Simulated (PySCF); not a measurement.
Computed shifts of a molecule C2H4BFO2, PBE/pcSseg-1 run with PySCF, GIAO, gas phase, equivalent atoms averaged, in ppm (number of nuclei): ¹³C: 80.3 (1), 69.6 (1). ¹⁹F: -103.1 (1). ¹H: 4.77 (1), 4.60 (1), 4.25 (1), 0.71 (1). References: ¹⁷O against H2O (σ = 334.3 ppm); ¹³C against TMS (σ = 182.0 ppm); ¹¹B against BF3 (σ = 83.9 ppm); ¹⁹F against CFCl3 (σ = 133.6 ppm); ¹H against TMS (σ = 31.49 ppm), references at their B3LYP-D3(BJ)/def2-TZVP geometries, non-relativistic. Geometry: PBE0-D3(BJ)/def2-SVP. One conformer was computed; it need not be the lowest.

Question: Identify the compound among the candidates.
A. O[C@@H]1COB1F
B. C=COB(O)F
C. CC(=O)OBF
D. O=CB(O)CF

Answer: A, O[C@@H]1COB1F
